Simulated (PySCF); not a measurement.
# Excited states of SMILES BrC1=C[C@H]2C=C[C@@H]1C=C2, C₈H₇Br

Method used: TDA CAM-B3LYP/aug-cc-pVDZ excited states, vertical, gas phase in PySCF. Geometry: PBE0-D3(BJ)/def2-SVP.

Input:
```
{"job": {"kind": "states", "xc": "CAM-B3LYP", "basis": "aug-cc-pVDZ", "tda": true, "soc": true, "nstates": 6, "ntriplets": 5, "nquad": 4}, "charge": 0, "multiplicity": 1}
Br     2.227420    -0.798354     1.466915
C      0.602580    -0.501070     0.587480
C     -0.563714    -1.065440     0.894311
C     -1.682499    -0.591206    -0.036202
C     -1.211148    -0.906261    -1.460493
C     -0.037324    -0.353180    -1.754697
C      0.543349     0.464647    -0.596626
C     -0.527983     1.494233    -0.223199
C     -1.700964     0.938070     0.068546
H     -0.736071    -1.778657     1.699703
H     -2.647853    -1.049743     0.207575
H     -1.807916    -1.525830    -2.131336
H      0.491714    -0.442062    -2.704289
H      1.517959     0.910240    -0.821854
H     -0.306071     2.562021    -0.213707
H     -2.605064     1.475830     0.357408
```
Coordinates are in Å.

Command: `OMP_NUM_THREADS=1 python excited_run.py task.json out`

Q: What does the run print?

A: H and L stand for HOMO and LUMO.
```
coarse grid: 66080 points
cycle   1  E = -2883.0444635177  dE =  8.153e-01  |g| = 3.446e-01  |ddm| = 4.941e+01
cycle   2  E = -2883.0557335512  dE = -1.127e-02  |g| = 3.281e-01  |ddm| = 3.953e+00
cycle   3  E = -2883.0800156422  dE = -2.428e-02  |g| = 8.567e-02  |ddm| = 1.460e+00
cycle   4  E = -2883.0815042062  dE = -1.489e-03  |g| = 4.592e-02  |ddm| = 5.615e-01
cycle   5  E = -2883.0820358939  dE = -5.317e-04  |g| = 9.122e-03  |ddm| = 2.326e-01
cycle   6  E = -2883.0820558001  dE = -1.991e-05  |g| = 3.517e-03  |ddm| = 5.099e-02
cycle   7  E = -2883.0820592765  dE = -3.476e-06  |g| = 8.828e-04  |ddm| = 2.213e-02
final grid: 140344 points
cycle   8  E = -2883.0820521260  dE = -1.326e-07  |g| = 9.027e-04  |ddm| = 3.933e-02
cycle   9  E = -2883.0820520090  dE =  1.170e-07  |g| = 1.189e-03  |ddm| = 7.197e-03
cycle  10  E = -2883.0820523471  dE = -3.380e-07  |g| = 6.306e-05  |ddm| = 3.630e-03
cycle  11  E = -2883.0820523485  dE = -1.485e-09  |g| = 3.285e-05  |ddm| = 5.508e-04
cycle  12  E = -2883.0820523490  dE = -4.798e-10  |g| = 1.197e-05  |ddm| = 3.131e-04
converged SCF energy = -2883.0820523490

Singlet excitations
state   eV       nm        f     d(h-e)  d(exc)  Lambda  PR(NTO)  |dmu|/D   mu/D   main configurations
  1   4.8985   253.1   0.00001   0.545   3.311   0.574   1.063    1.644    1.265   H->L+1 0.82
  2   5.0768   244.2   0.01207   0.516   3.176   0.642   1.047    1.880    3.059   H->L+2 0.90
  3   5.3769   230.6   0.00016   0.188   3.991   0.304   1.168    1.365    1.375   H->L 0.54, H->L+6 0.19
  4   5.6988   217.6   0.00599   0.045   3.966   0.344   1.727    0.446    1.494   H->L 0.30, H->L+6 0.29, H-1->L+1 0.18
  5   5.9878   207.1   0.00551   0.582   3.976   0.397   2.547                     H-1->L+1 0.34, H->L+3 0.31, H-2->L+2 0.11
  6   6.0942   203.4   0.00650   0.210   3.188   0.625   2.103                     H-1->L+2 0.45, H-2->L+1 0.39

Triplet excitations (Tamm-Dancoff)
state   eV     d(h-e)  d(exc)  Lambda  PR(NTO)   main configurations
  1   3.4489   0.105   2.498   0.599   1.207   H->L+2 0.69
  2   3.4833   0.123   2.477   0.538   1.293   H->L+1 0.58, H-1->L+1 0.11
  3   4.1711   0.034   2.158   0.551   2.901   H-1->L+2 0.23, H-2->L+1 0.21, H->L+14 0.08
  4   4.8730   0.751   3.120   0.392   1.236   H->L+6 0.28, H-1->L+1 0.18, H->L 0.11
  5   5.4912   0.785   4.349   0.323   1.513   H->L 0.65, H-1->L+1 0.12, H->L+1 0.10
S1 - T1 = 1.4496 eV

Spin-orbit couplings |<S|Hso|T>| (cm-1)
             T1       T2       T3       T4       T5
S0        5.266   64.933   29.211  501.679   79.613
S1       73.098    1.291   31.467    4.234    1.372
S2        0.463   24.705    0.618   59.649   14.357
S3       55.484    1.204   27.265    3.139    1.197
S4       52.035    2.321   31.173    4.815    0.690
S5       50.329    4.706   47.084   22.413    0.168
S6        3.856   27.383    1.219  176.890   81.077
T1 sublevels (cm-1): 0.000 0.025 2.646   radiative rates (1/s): 30.9 1.63 73.9
```

Scalar relativity is left out, which matters for the atoms heavier than Zn.

It took 61 s wall time on 1 thread of an AMD EPYC 9R45 96-Core, shared host, peak memory 1.3 GiB.
